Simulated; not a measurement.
Nudged elastic band run: C$_{2}$H$_{9}$FN$_{2}$Si

Input file:

```yaml
crystal:
  periodic: [false, false, false]
  atoms:
    - { symbol: C, position_ang: [1.114031, -1.069837, 1.103616] }
    - { symbol: "N", position_ang: [-0.091454, -1.196071, 0.267328] }
    - { symbol: C, position_ang: [0.003485, -0.542401, -1.056601] }
    - { symbol: Si, position_ang: [-0.31864, 1.344794, -0.838005] }
    - { symbol: "N", position_ang: [-1.530776, 1.381374, 0.412266] }
    - { symbol: F, position_ang: [1.162787, 2.122895, -0.398543] }
    - { symbol: H, position_ang: [2.03448, -1.485058, 0.630977] }
    - { symbol: H, position_ang: [0.95001, -1.585045, 2.063812] }
    - { symbol: H, position_ang: [1.306925, -0.00449, 1.314923] }
    - { symbol: H, position_ang: [-0.40212, -2.16991, 0.191145] }
    - { symbol: H, position_ang: [0.96505, -0.737087, -1.584352] }
    - { symbol: H, position_ang: [-0.809498, -0.924761, -1.699836] }
    - { symbol: H, position_ang: [-0.755386, 2.091333, -2.080176] }
    - { symbol: H, position_ang: [-1.575547, 0.540596, 0.993055] }
    - { symbol: H, position_ang: [-2.075247, 2.182767, 0.709892] }
basis:
  gaussian: { orbitals: "6-31G" }
hamiltonian:
  xc: pbe
neb:
  order_check: false
  images: 7
  f_tol: 0.03
  max_iterations: 37
  initial_path: idpp
  final_atoms:
    - { symbol: C, position_ang: [1.10903512, -1.77340347, 1.0090596] }
    - { symbol: "N", position_ang: [0.16673703, -0.74100055, 0.55525323] }
    - { symbol: C, position_ang: [0.52017901, -0.09922152, -0.72341953] }
    - { symbol: Si, position_ang: [-0.66398231, 1.38237787, -1.0573103] }
    - { symbol: "N", position_ang: [-1.62740144, 1.52376884, 0.39349573] }
    - { symbol: F, position_ang: [0.33154362, 2.75141203, -1.39708086] }
    - { symbol: H, position_ang: [1.26786369, -2.60202847, 0.27924412] }
    - { symbol: H, position_ang: [0.7483935, -2.20855844, 1.95557696] }
    - { symbol: H, position_ang: [2.09150874, -1.30841037, 1.20246284] }
    - { symbol: H, position_ang: [-0.80542446, -1.06741287, 0.56144708] }
    - { symbol: H, position_ang: [1.54082933, 0.31788501, -0.63182468] }
    - { symbol: H, position_ang: [0.54519535, -0.79120561, -1.60002412] }
    - { symbol: H, position_ang: [-1.56787286, 1.28970656, -2.26662785] }
    - { symbol: H, position_ang: [-1.21582389, 1.18245023, 1.26237872] }
    - { symbol: H, position_ang: [-2.46268044, 2.09273976, 0.48687006] }
```

Launched with:

```bash
$ dft run input.yaml --threads 1 --pin off --max-ram 2048MiB --backend cpu --events-out ev --progress --plain --runs-dir out
```

Output, in part (warnings, iteration lines, the closing report on the highest movable image, with atoms numbered from 0):

```
NEB end point (image 0): max|allowed force component| = 1.027e-2 eV/Å (the criterion of neb.relax_end_points is 1.000e-2)
NEB end point (image 8): max|allowed force component| = 1.045e-2 eV/Å (the criterion of neb.relax_end_points is 1.000e-2)
NEB iter   1: max|band force component| = 7.975e-1 eV/Å  barrier→ = 0.1946 eV  barrier← = 0.1693 eV  Δτ_max = 0.1140 Å  (237 SCF iters)
NEB iter   2: max|band force component| = 2.931e-1 eV/Å  barrier→ = 0.1087 eV  barrier← = 0.0834 eV  CI = image 4  Δτ_max = 0.0728 Å  (172 SCF iters)
NEB iter   3: max|band force component| = 1.468e-1 eV/Å  barrier→ = 0.1010 eV  barrier← = 0.0757 eV  CI = image 4  Δτ_max = 0.0371 Å  (173 SCF iters)
NEB iter   4: max|band force component| = 7.309e-2 eV/Å  barrier→ = 0.0988 eV  barrier← = 0.0735 eV  CI = image 4  Δτ_max = 0.0155 Å  (172 SCF iters)
NEB iter   5: max|band force component| = 3.726e-2 eV/Å  barrier→ = 0.0983 eV  barrier← = 0.0730 eV  CI = image 4  Δτ_max = 0.0098 Å  (159 SCF iters)
NEB iter   6: max|band force component| = 2.553e-2 eV/Å  barrier→ = 0.0981 eV  barrier← = 0.0728 eV  CI = image 4  Δτ_max = 0.0000 Å  (342 SCF iters)
Total energy: -15780.31254043 eV, -579.9157895807 hartree
Atom 0 at     1.198180    -1.477948     1.038990 Å, force     0.003006    -0.004556     0.000283 eV/Å
Atom 1 at     0.007116    -0.977189     0.341123 Å, force    -0.000913     0.013994    -0.012336 eV/Å
Atom 2 at     0.239098    -0.289880    -0.953803 Å, force    -0.003031    -0.006535     0.025456 eV/Å
Atom 3 at    -0.543758     1.477298    -0.903627 Å, force    -0.009176    -0.006363     0.004174 eV/Å
Atom 4 at    -1.638141     1.397597     0.448939 Å, force    -0.005386     0.012194    -0.005023 eV/Å
Atom 5 at     0.745702     2.613447    -0.707062 Å, force     0.010172     0.006628     0.000370 eV/Å
Atom 6 at     1.806956    -2.203660     0.450899 Å, force    -0.002483     0.001141     0.001036 eV/Å
Atom 7 at     0.890162    -1.967611     1.977459 Å, force     0.001732    -0.001364     0.003525 eV/Å
Atom 8 at     1.851720    -0.630153     1.306389 Å, force     0.000241     0.000661    -0.000640 eV/Å
Atom 9 at    -0.742509    -1.669632     0.283656 Å, force     0.001383    -0.001749    -0.002880 eV/Å
Atom 10 at     1.324950    -0.191511    -1.134618 Å, force     0.001630    -0.000351    -0.004293 eV/Å
Atom 11 at    -0.168634    -0.859587    -1.812495 Å, force    -0.001061    -0.003790    -0.007723 eV/Å
Atom 12 at    -1.253983     1.955019    -2.153347 Å, force    -0.000690     0.000595    -0.001932 eV/Å
Atom 13 at    -1.405033     0.683034     1.143268 Å, force     0.005348    -0.005492    -0.002243 eV/Å
Atom 14 at    -2.333727     2.089875     0.703732 Å, force    -0.000773    -0.005012     0.002228 eV/Å
Dipole moment:    -0.260662    -0.670690     0.096294 e Å
```

The forces met the threshold. A vibrational analysis at the climbing image gives one clearly imaginary mode, 103i cm⁻¹: a first-order saddle point. Limits of this set-up: no polarisation functions.

Final band (atoms are numbered from 1 in the order of the input):

| image | path coordinate (Å) | energy (kJ/mol) | dihedral H10–N2–C3–H12 (°) |
| --- | --- | --- | --- |
| 0 | 0.00 | 0.0 | 36 |
| 1 | 0.51 | 1.6 | 24 |
| 2 | 1.03 | 5.0 | 11 |
| 3 | 1.54 | 8.2 | -4 |
| 4 | 2.05 | 9.5 | -20 |
| 5 | 2.59 | 8.2 | -34 |
| 6 | 3.14 | 5.6 | -47 |
| 7 | 3.68 | 3.3 | -58 |
| 8 | 4.22 | 2.4 | -67 |

Run time: 4 min on 1 thread of Intel(R) Xeon(R) Processor @ 2.70GHz (shared host), peak memory 0.19 GiB.
